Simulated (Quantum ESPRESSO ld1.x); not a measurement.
Fm2+, configuration [Hg] 5f13 6p5 (not the ground configuration). Method: Dirac Kohn-Sham, revPBE, spin-unpolarised, spherical densities, point nucleus; open shells fill j = l - 1/2 first; computed with ld1.x of Quantum ESPRESSO 7.5.

Normalised radial functions P(r) = r R(r) (large component), r in bohr:

r,5p3/2,5d3/2,6s1/2
0.001048,0.0047,0.0001,0.0917
0.001627,0.0103,0.0004,0.1143
0.002546,0.0227,0.0009,0.1358
0.003953,0.0478,0.0025,0.1472
0.006139,0.0966,0.0069,0.1340
0.009608,0.1848,0.0192,0.0750
0.01492,0.3121,0.0516,-0.0392
0.02316,0.4333,0.1295,-0.1735
0.03597,0.3975,0.2847,-0.2037
0.05629,0.0007,0.4962,0.0152
0.08741,-0.5495,0.5255,0.2924
0.1357,-0.3490,0.0080,0.0617
0.2124,0.7147,-0.7376,-0.4143
0.3298,0.4117,-0.3189,0.1231
0.5121,-1.2190,1.0491,0.5508
0.7952,-1.2130,1.2489,-0.5353
1.245,-0.2982,0.4533,-1.0536
1.933,-0.0193,0.0577,-0.4673
3.001,-0.0002,0.0019,-0.0669
4.697,0.0000,0.0000,-0.0021

5p3/2: eigenvalue -270.55 eV, 3 radial nodes at r = 0.0563, 0.158, 0.369 bohr, <r> = 0.667 bohr, 90 % of the charge inside 0.947 bohr. 5d3/2: eigenvalue -156.47 eV, 2 radial nodes at r = 0.136, 0.367 bohr, <r> = 0.730 bohr, 90 % of the charge inside 1.06 bohr. 6s1/2: eigenvalue -73.240 eV, 5 radial nodes at r = 0.0131, 0.0551, 0.142, 0.311, 0.663 bohr, <r> = 1.26 bohr, 90 % of the charge inside 1.80 bohr.

Cost: the calculation behind this needed 1.7 s on one thread (processor not recorded).
